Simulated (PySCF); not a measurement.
## Unknown compound

Molecular formula: C8H9N3. Simulated spectra:

¹H NMR (400 MHz, computed): δ 8.26 (d, 2H), 7.73 (m, 2H), 4.82 (q, 2H), 1.63 (t, 3H).

¹³C{¹H} NMR (computed): δ 149.9 (C, 2C), 130.6 (CH, 2C), 124.3 (CH, 2C), 53.3 (CH2), 20.0 (CH3).

[PySCF 2.14.0 with density-fitted response routines: GIAO PBE0/pcSseg-1 shieldings; geometry from GFN2-xTB; non-relativistic; averaged over atoms made equivalent by symmetry, fast rotation or ring inversion; one conformer; isolated molecule]

Chemical shifts δ = σref − σ; TMS for ¹H (σref 31.72), ¹³C (σref 186.93), all at this level.

**Question.** Which of these isomers gave the spectra?
A. Cc1nnn2c(C)cccc12
B. CCn1nc2ccccc2n1
C. Cc1ccc2nn(C)nc2c1
D. CCc1nnc(C)cc1C#N
E. Cc1c(C#N)cnn1C1CC1

**Answer.** B. 

- Rings plus π bonds: 6 (2 rings in the answer).
- 5 carbon signals for 8 carbons: some carbons are equivalent by symmetry or fast rotation.
- Carbon types of the structure: 2 × C, 4 × CH, 1 × CH2, 1 × CH3, which accounts for all hydrogens.
- δC 149.9: ring-fusion aromatic carbon.
- δC 130.6, 124.3: aromatic CH.
- δC 20.0: methyl carbon; a saturated carbon with 1 carbon neighbour and no heteroatom attached.
- δH 8.26, 7.73: hydrogen on an aromatic CH; aromatic region.
- δH 4.82: hydrogen on an sp3 CH2 bonded to N; its carbon carries N, which withdraws density.

The others: CCc1nnc(C)cc1C#N would give 8 carbon signals, not 5; Cc1nnn2c(C)cccc12 would give 8 carbon signals, not 5; Cc1c(C#N)cnn1C1CC1 would give 7 carbon signals, not 5; Cc1ccc2nn(C)nc2c1 would give 8 carbon signals, not 5.

Shifts are as computed. Against solution values, carbons near 30 ppm lie about +3 ppm off and those near 130 ppm about +5 ppm. Of 1211 compounds with measured shifts, 218 miss one by over three times the rms of a fit or turn the order of signals round; such compounds aren't used in these exercises. No couplings were computed; multiplicities are counted from neighbouring protons, with m where these are inequivalent, close in shift, in a saturated or five-membered ring or joined by F or P, and br s for small geminal =CH2 splittings.

Run times: 5 timed runs behind this (PBE0/pcSseg-1 NMR shielding; inputs of 20 atoms) took 48 s to 1.9 min of wall time each (median 56 s), on one thread of various Arm Neoverse and Intel Xeon processors (where recorded). Some hosts were shared with other jobs.
